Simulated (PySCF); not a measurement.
# Vertical ionisation of several complexes

Computed with PySCF 2.14.0, PBE, def2-SVP on the ligands and scalar-relativistic core potentials on the metal (def2; Stuttgart 1997 for actinides; CRENBL for Ra), no spin-orbit coupling, vacuum. One electron is taken off at the relaxed geometry; the lower of the one or two spin states computed is given. Charges are Mulliken's.

```tsv
compound	state	point group	M–first ligand (Å)	ionisation energy (eV)	−ε(HOMO) (eV)	state after	change of charge on M (e)	spin on M after (e)
[Bi(BH4)2]+	singlet	C2, nearly C2v	2.111	15.72	12.90	doublet	0.25	0.14
[Tl(CN)2]+	singlet	D∞h	2.051	17.25	14.15	doublet	0.21	0.02
[TlH2]+	singlet	D∞h	1.687	18.45	14.66	doublet	0.44	0.17
[Tl(NCO)2]+	singlet	C2v	2.040	15.36	12.54	doublet	0.22	-0.03
```

Task: What follows for compound [Tl(OH)2]+, state singlet, point group C2, M–first ligand (Å) 2.012?

Result: ionisation energy (eV): 16.97, −ε(HOMO) (eV): 13.29, state after: doublet, change of charge on M (e): 0.36, spin on M after (e): -0.03.

One start shape was tried for each compound. Distances are means of the shortest metal–ligand contacts. Open shells may have lower solutions than those found. Not shown here to be minima: [Tl(NCO)2]+.

Cost: 15 timed runs behind this (inputs of 3 to 11 atoms) took 0.4 s to 1.7 min of wall time each (median 5.7 s), on 2 threads of Arm Neoverse V1 or Arm Neoverse V2. The hosts were shared, so the times are rough.
